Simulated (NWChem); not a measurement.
System: BH2OCl2F; SMILES of its parts B(Cl)(F)Cl.O

Here is an NWChem input.

```
start job
memory heap 200 mb stack 900 mb global 1100 mb
geometry units angstroms noautosym nocenter noautoz
  B      0.211647     0.034637     0.183883
  F      1.019277    -0.003523     1.268706
  Cl    -0.655582     1.583440    -0.077990
  Cl    -0.763304    -1.489536    -0.079946
  O      1.332064    -0.081768    -1.066288
  H      1.209956    -0.975227    -1.430964
  H      2.213677    -0.045841    -0.661338
end
basis spherical
  * library def2-svp
end
dft
  xc b3lyp
  iterations 150
  mulliken
end
task dft energy
esp
  recalculate
  probe 0.07
  range 0.3
  factor 1.0
  spacing 0.02
end
task esp
```

Coordinates come from a PBE0/def2-SVP optimisation.

Atomic charges in e: unrestrained fits to the electrostatic potential beside Mulliken populations; buried atoms are poorly determined by the fit.

Atoms are numbered as in the input.

### Question
What results follow from this input? (B3LYP/def2-SVP.) Quantities: ESP B1; Mulliken B1; ESP F2; Mulliken F2; ESP Cl3; Mulliken Cl3; ESP Cl4; Mulliken Cl4; ESP O5; Mulliken O5; relative RMS misfit of the potential (%).

### Answer
| Quantity | Value |
|---|---|
| ESP B1 | 0.51 |
| Mulliken B1 | 0.12 |
| ESP F2 | -0.31 |
| Mulliken F2 | -0.13 |
| ESP Cl3 | -0.23 |
| Mulliken Cl3 | -0.14 |
| ESP Cl4 | -0.26 |
| Mulliken Cl4 | -0.20 |
| ESP O5 | -0.53 |
| Mulliken O5 | -0.07 |
| relative RMS misfit of the potential (%) | 15 |
